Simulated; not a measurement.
Program: an electronic-structure code. Geometries: PBE0-D4/def2-TZVP. ΔE: electronic, gas phase. CCSD(T)/CBS is the MP2 limit (def2-TZVPP, def2-QZVPP) plus CCSD(T) − MP2 in def2-TZVPP, frozen cores. DFT in def2-TZVPP. Elements past krypton have def2 core potentials. For Sn outer-core shells are correlated without core-valence functions, which leaves a few kJ/mol of doubt a bond. One conformer a species, not always the lowest.

`CC[O][AlH2]` + `[SH][SnH3]` → `[AlH2][S][SnH3]` + ethanol  (ligand exchange at the Al–O bond)

```tsv
species	ωB97M-V energy (Eh)
`CC[O][AlH2]`	-398.08353
`[SH][SnH3]`	-614.82440
`[AlH2][S][SnH3]`	-857.87575
`CCO`	-155.02780
```

(1) Work out ΔE.

Largest T1 diagnostic among the species: 0.013.

## Answers

(1) ΔE = (-857.87575) + (-155.02780) − (-398.08353) − (-614.82440) = 0.00438 Eh = +0.12 eV. CCSD(T)/CBS gives +0.07 eV.

In def2-TZVPP, CCSD(T) changes the Hartree–Fock value by −0.06 eV (the triples alone add −0.02 eV) and MP2 changes it by −0.08 eV. At CCSD(T), def2-SVP lies +0.09 eV from the extrapolated value and def2-TZVPP +0.04 eV. Leaving LDA and LC-ωPBE aside and taking each functional with its dispersion term where it has one, the values, not all of them listed here, spread over 0.21 eV, from HSE06-D4 to CAM-B3LYP-D4.

Wall-clock times of runs on species here (6 to 11 atoms): CCSD(T)/def2-SVP single point (4 runs), 0.8 to 6 s each; LC-wPBE/def2-TZVPP single point, 3.6 s; wB97M-V/def2-TZVPP single point (4 runs), 3.6 to 19 s each; PBE0-D4/def2-TZVP vibrational analysis (4 runs), 25 s to 3.3 min each. They ran on 2 threads of Arm Neoverse V1 (where recorded). Some hosts were shared, and the program was a development build.
